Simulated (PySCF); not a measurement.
The dipole of `C#CP1C(C)=CC=C1[SiH3]` from its density and from atomic charges.

Coordinates (GFN2-xTB, Å) and charges (e) from the PBE0/pcSseg-1 density (PySCF):

```json
{"atom": "C1", "x": "0.158", "y": "2.972", "z": "-0.337", "Mulliken": "-0.3673", "IAO": "-0.2145", "Hirshfeld": "-0.0970", "ESP-fitted": "-0.4401"}
{"atom": "C2", "x": "0.119", "y": "1.896", "z": "0.197", "Mulliken": "+0.0049", "IAO": "-0.2606", "Hirshfeld": "-0.1097", "ESP-fitted": "+0.0769"}
{"atom": "P3", "x": "0.100", "y": "0.390", "z": "1.112", "Mulliken": "+0.7718", "IAO": "+0.5976", "Hirshfeld": "+0.1948", "ESP-fitted": "-0.0164"}
{"atom": "C4", "x": "1.381", "y": "-0.498", "z": "0.149", "Mulliken": "-0.5827", "IAO": "-0.1531", "Hirshfeld": "-0.0276", "ESP-fitted": "+0.2343"}
{"atom": "C5", "x": "2.837", "y": "-0.239", "z": "0.319", "Mulliken": "-0.1257", "IAO": "-0.4235", "Hirshfeld": "-0.1179", "ESP-fitted": "-0.6190"}
{"atom": "C6", "x": "0.803", "y": "-1.438", "z": "-0.623", "Mulliken": "+0.0120", "IAO": "-0.1758", "Hirshfeld": "-0.0616", "ESP-fitted": "-0.2583"}
{"atom": "C7", "x": "-0.636", "y": "-1.425", "z": "-0.606", "Mulliken": "+0.0021", "IAO": "-0.1259", "Hirshfeld": "-0.0424", "ESP-fitted": "-0.0879"}
{"atom": "C8", "x": "-1.205", "y": "-0.482", "z": "0.173", "Mulliken": "-0.6584", "IAO": "-0.4780", "Hirshfeld": "-0.1496", "ESP-fitted": "-0.1888"}
{"atom": "Si9", "x": "-3.035", "y": "-0.143", "z": "0.407", "Mulliken": "+0.5917", "IAO": "+0.6074", "Hirshfeld": "+0.2971", "ESP-fitted": "+0.3608"}
{"atom": "H10", "x": "0.184", "y": "3.892", "z": "-0.844", "Mulliken": "+0.0515", "IAO": "+0.2034", "Hirshfeld": "+0.0959", "ESP-fitted": "+0.3134"}
{"atom": "H11", "x": "3.151", "y": "-0.479", "z": "1.335", "Mulliken": "+0.1361", "IAO": "+0.1589", "Hirshfeld": "+0.0480", "ESP-fitted": "+0.1940"}
{"atom": "H12", "x": "3.055", "y": "0.816", "z": "0.146", "Mulliken": "+0.1378", "IAO": "+0.1589", "Hirshfeld": "+0.0457", "ESP-fitted": "+0.1933"}
{"atom": "H13", "x": "3.419", "y": "-0.839", "z": "-0.378", "Mulliken": "+0.1199", "IAO": "+0.1513", "Hirshfeld": "+0.0497", "ESP-fitted": "+0.1683"}
{"atom": "H14", "x": "1.354", "y": "-2.130", "z": "-1.242", "Mulliken": "+0.0828", "IAO": "+0.1524", "Hirshfeld": "+0.0524", "ESP-fitted": "+0.1692"}
{"atom": "H15", "x": "-1.206", "y": "-2.114", "z": "-1.214", "Mulliken": "+0.0876", "IAO": "+0.1537", "Hirshfeld": "+0.0530", "ESP-fitted": "+0.1477"}
{"atom": "H16", "x": "-3.382", "y": "-0.315", "z": "1.820", "Mulliken": "-0.0843", "IAO": "-0.1193", "Hirshfeld": "-0.0780", "ESP-fitted": "-0.0772"}
{"atom": "H17", "x": "-3.323", "y": "1.233", "z": "-0.005", "Mulliken": "-0.0765", "IAO": "-0.1159", "Hirshfeld": "-0.0771", "ESP-fitted": "-0.0719"}
{"atom": "H18", "x": "-3.783", "y": "-1.090", "z": "-0.422", "Mulliken": "-0.1033", "IAO": "-0.1168", "Hirshfeld": "-0.0751", "ESP-fitted": "-0.0982"}
```

Question: What dipole does each set of charges give (1 e·Å = 4.803 D), and what does the density give?

Answer: The full density gives (1.16, -0.41, -1.09) D, 1.64 D in size; dipole vectors point from the negative to the positive end.

```json
{"scheme": "Mulliken", "μx": "0.34", "μy": "-2.01", "μz": "3.69", "size (D)": "4.22", "share of the full size (%)": "257", "angle to the full dipole (°)": "114"}
{"scheme": "IAO", "μx": "0.22", "μy": "-0.26", "μz": "1.64", "size (D)": "1.68", "share of the full size (%)": "102", "angle to the full dipole (°)": "121"}
{"scheme": "Hirshfeld", "μx": "0.79", "μy": "-0.32", "μz": "0.37", "size (D)": "0.93", "share of the full size (%)": "57", "angle to the full dipole (°)": "65"}
{"scheme": "ESP-fitted", "μx": "1.17", "μy": "-0.42", "μz": "-1.05", "size (D)": "1.63", "share of the full size (%)": "99", "angle to the full dipole (°)": "2"}
```

Question: Which set comes closest?

Answer: Length of the difference vector: ESP-fitted 0.05 D, Hirshfeld 1.50 D, IAO 2.89 D, Mulliken 5.10 D. Closest: ESP-fitted. The schemes that divide the density aren't constrained to reproduce the dipole.

Question: What is left for the Hirshfeld atoms' own dipoles?

Answer: The Hirshfeld atoms' densities add up to the full density, so μ = Σ q r + Σ (atomic dipoles). The atomic dipoles sum to (1.16, -0.41, -1.09) − (0.79, -0.32, 0.37) = (0.37, -0.09, -1.46) D, 1.50 D in size.

Question: With the origin at the mean of the coordinates, (0.000, 0.000, -0.001) Å, which are the largest single terms, by size, of the Mulliken dipole along the direction of the full one?

Answer: Si9 -6.75, P3 -2.83, C4 -2.80, C8 +2.67, H13 +1.66 D; all 18 atoms together -1.70 D. The single terms depend on the origin, their sum doesn't.

Question: Give the size of the full dipole in other units.

Answer: 1.64 D = 0.646 au = 0.342 e·Å = 5.47 × 10⁻³⁰ C·m.

Geometry: GFN2-xTB; no solvent, vibrations or thermal averaging.

The PBE0/pcSseg-1 NMR shielding run behind this (18 atoms in its input) took 41 s (wall time) on one thread (processor not recorded).
